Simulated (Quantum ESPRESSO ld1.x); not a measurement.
The numbers below are computed, except where a source is named.
Fr3+, 84 electrons, occupied as [Hg] 6p4 (the NIST ground configuration). Level of theory: scalar-relativistic Kohn-Sham, LDA (Slater exchange, VWN5 correlation), spin-polarised, spherical densities, point nucleus; open shells are filled with parallel spins first (ld1.x of Quantum ESPRESSO 7.5).

Normalised radial functions P(r) = r R(r), r in bohr:

```
   r/bohr * 6s up, o 6d up (the largest magnitude, 0.9, reaches the edge; | marks zero, & curves that meet)
 0.001263                             o *
 0.001726                             o *
 0.002358                             o  *
 0.003221                             o  *
 0.004436                             o  *
 0.006061                             o  *
  0.00828                             o  *
  0.01131                             o *
  0.01545                             o*
  0.02128                           * o
  0.02907                         *   |o
  0.03972                        *    | o
  0.05426                          *  |  o
  0.07413                             |*  o
   0.1013                             |   o *
   0.1395                             | o   *
   0.1905                           & |
   0.2603                   *   o     |
   0.3556                        &    |
   0.4858                             |o        *
   0.6637                             |        o    *
    0.914                          *  |        o
    1.249      *                      o
    1.706  *              o           |
    2.331         o  *                |
    3.184           o           *     |
     4.35                   o        *|
     5.99                          o  *
    8.183                             &
    11.18                             &
```

6s up: eigenvalue -55.559 eV, 5 radial nodes at r = 0.0170, 0.0690, 0.177, 0.394, 0.879 bohr, <r> = 1.71 bohr, 90 % of the charge inside 2.42 bohr. 6d up (empty): eigenvalue -19.879 eV, 3 radial nodes at r = 0.168, 0.458, 1.25 bohr, <r> = 2.90 bohr, 90 % of the charge inside 4.19 bohr.

Timing: the calculation behind this took 0.98 s on one thread (processor not recorded).
